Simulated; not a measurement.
Energy difference R1 → P1 + P2, each structure at its B3LYP-D3(BJ)/def2-SVP stationary point, reached from a drawn start (curvature not checked).
R1, Cl5H3NNb (SMILES [NH3+][Nb-]([Cl])([Cl])([Cl])([Cl])[Cl]) (charge 0, multiplicity 1):
```
atom    x (Å)    y (Å)    z (Å)
----  -------  -------  -------
Nb     0.0000   0.0027   0.9573
Cl     0.0000  -0.0046   3.2432
Cl     2.3265   0.0096   0.6191
Cl     0.0000   2.3343   0.6331
Cl    -2.3265   0.0096   0.6191
Cl     0.0000  -2.3196   0.6089
N      0.0000  -0.0109  -1.3989
H      0.0000   0.9479  -1.7552
H      0.8294  -0.4846  -1.7633
H     -0.8294  -0.4846  -1.7633
```
P1: Cl4H2NNb (SMILES [NH2][Nb]([Cl])([Cl])([Cl])[Cl]), charge 0, multiplicity 1.
P2: HCl (SMILES Cl), charge 0, multiplicity 1.

P less R. No zero-point or thermal terms; no spin–orbit coupling.

Frozen-core correlation throughout. CBS: X⁻³ extrapolation of the correlation energy, Hartree–Fock from the larger set.

Codes used: the program with Gaussian orbitals. All values are computed, each at the level named. Elements past Kr take the def2 small-core potentials, without spin–orbit coupling.

Task: What reaction energy does wB97M-V/def2-TZVPP give?

Result: 34.0 kcal/mol

Task: What reaction energy does r2SCAN/def2-TZVPP give?

Result: 34.7 kcal/mol

Task: What is the computed reaction energy (MP2/CBS(def2-TZVPP, def2-QZVPP) + ΔCCSD(T)/def2-TZVPP)?

Result: 33.2 kcal/mol
